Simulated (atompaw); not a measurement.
## PBEsol PAW (atompaw) dataset for Cr, scalar-relativistic all-electron reference.

The input file (atompaw 4.2.0.5):

```
Cr 24
GGA-PBESOL scalarrelativistic loggrid 1500 logderivrange -2 5 176
4 4 3 0 0 0
4 0 1
4 1 0
3 2 5
0 0 0
c
c
c
v
c
c
v
v
2
3.00 2.45 2.85 2.10
y
1.1
n
y
4.75
n
y
1.45
n
custom rrkj gramschmidtortho sinc
3 0 troulliermartins
3.00
3.00
3.00
3.00
1.65
1.65
PWSCFOUT
UPFDX 0.0125d0 UPFXMIN -7.d0 UPFZMESH 24.d0
END
```

Command:

```bash
atompaw < Cr.input > Cr.log
```

The program printed (summary file):

```
Completed calculations for Cr (AE)

 Exchange-correlation type: GGA, Perdew-Burke-Ernzerhof modified (PBEsol)

 Radial integration grid is logarithmic
 r0 =   3.4351539E-04 h =   8.2443693E-03   n =      1500 rmax =   8.0000000E+01

 Scalar relativistic calculation

 AEatom converged in  38 iterations
   nz     =  24.00
   delta  =       3.128912376360E-17

 All Electron Orbital energies:
  n  l      occupancy      energy
  1  0      2.0000000E+00 -4.3175681E+02
  2  0      2.0000000E+00 -4.8974921E+01
  3  0      2.0000000E+00 -5.4221008E+00
  4  0      1.0000000E+00 -2.9517544E-01
  2  1      6.0000000E+00 -4.1180375E+01
  3  1      6.0000000E+00 -3.3322300E+00
  4  1      0.0000000E+00 -7.0146298E-02
  3  2      5.0000000E+00 -2.1527085E-01

 Total energy
   Total                    :    -2098.90584325397231

 ---
 Completed calculations for Cr (SC)

 Exchange-correlation type: GGA, Perdew-Burke-Ernzerhof modified (PBEsol)

 Radial integration grid is logarithmic
 r0 =   3.4351539E-04 h =   8.2443693E-03   n =      1500 rmax =   8.0000000E+01

 Scalar relativistic calculation

 SCatom converged in   1 iterations
   nz     =  24.00
   delta  =       5.457075025674E-17

 Valence Electron Orbital energies:
  n  l      occupancy      energy
   4  0      1.0000000E+00 -2.9517544E-01
   4  1      0.0000000E+00 -7.0146297E-02
   3  2      5.0000000E+00 -2.1527085E-01

 Total energy
   Total                    :    -2098.90584325332247
   Valence                  :     -106.97345545259151

 PAW parameters:
       lmax =            2
         rc =    3.0061424621967801
        irc =         1102
   rc_shape =    2.4664202725826319
    rc_vloc =    2.8610413653211886
    rc_core =    2.1087622875362948
   Vloc: Norm-conserving Troullier-Martins with l= 3;e=   0.0000E+00
   Projector type: RRKJ pseudization + Gram-Schmidt ortho.
   Sinc^2 compensation charge shape zeroed at   2.4664E+00

 Number of basis functions     6
 No.   n  nodes  l      Energy         Cp coeff         Occ
  1    4    3    0   -0.2951754E+00  0.1000000E+01  0.1000000E+01
  2  999    4    0    0.1100000E+01  0.3611390E-01  0.0000000E+00
  3    4    2    1   -0.7014630E-01  0.1000000E+01  0.0000000E+00
  4  999    3    1    0.4750000E+01  0.2679261E+00  0.0000000E+00
  5    3    0    2   -0.2152708E+00  0.1000000E+01  0.5000000E+01
  6  999    1    2    0.1450000E+01  0.1972528E+00  0.0000000E+00

 Eigenvalues of overlap operator (in the basis of projectors):
    1        1.40229538E-03
    2        8.09493162E-02
    3        1.64161920E+00
    4        5.12219053E+00
    5        6.87418645E+00
    6        7.07846295E+00

 Orbital leakage outside PAW augmentation regions
   orb  is_core?  %out_of_sphere
   1 0    T           0.00
   2 0    T           0.00
   3 0    T           0.01
   4 0    F          56.45
   2 1    T           0.00
   3 1    T           0.06
   4 1    F          84.51
   3 2    F           8.22

 Summary of PAW energies
   Total valence energy     :   -106.97345683520251
   Smooth energy            :     12.38070353350217
   One center               :   -119.35416036870468
   Smooth kinetic           :     15.71870724574791
   Vloc energy              :     -1.15290990457579
   Smooth exch-corr         :     -4.17123020659939
   One-center xc            :    -90.84981264211987
```

The run took about 11 s on one core of a shared server CPU.
